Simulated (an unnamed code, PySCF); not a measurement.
Molecule: BaF2, charge 0, multiplicity 1. 
Coordinates optimised at B3LYP-D3(BJ)/def2-TZVP (unnamed code):
SMILES: [Ba]([F])[F]
```xyz
3

Ba     0.2229     0.1181     0.0921
F     -0.9395     1.0791    -1.5469
F     -0.4472    -1.8142     0.9739
```

Wanted: vertical ionisation energy (to the doublet state of charge +1; each state is the SCF solution reached for its spin), in eV. Valence correlation only, unless marked. Open shells are spin-unrestricted. Spin-orbit coupling is left out. The frozen core is the preceding noble-gas configuration, with the filled d and f shells of earlier blocks. The outer core of K, Ca and their heavier congeners is not correlated, a term that matters for these elements. Past Kr the def2 sets carry scalar-relativistic core potentials. 

```csv
level,program,vertical ionisation energy (eV)
SVWN5/def2-TZVPD,unnamed code,?
PBE/def2-TZVPD,unnamed code,10.18
PBE0/def2-TZVPD,unnamed code,10.61
BHLYP/def2-TZVPD,unnamed code,10.98
M06-2X/def2-TZVPD,PySCF,11.16
CAM-B3LYP/def2-TZVPD,unnamed code,?
wB97M-V/def2-TZVPD,unnamed code,?
wB97X-V/def2-TZVPD,unnamed code,11.07
B2PLYP/def2-TZVPD,unnamed code,10.94
SCS-MP2/def2-SVPD,unnamed code,?
SCS-MP2/def2-TZVPPD,unnamed code,11.59
CCSD/def2-SVPD,unnamed code,11.38
CCSD/def2-TZVPPD,unnamed code,11.31
```

Problem. Complete the blanks.

Solution. 
- SVWN5/def2-TZVPD, vertical ionisation energy (eV): 10.51
- CAM-B3LYP/def2-TZVPD, vertical ionisation energy (eV): 11.04
- wB97M-V/def2-TZVPD, vertical ionisation energy (eV): 11.08
- SCS-MP2/def2-SVPD, vertical ionisation energy (eV): 11.61
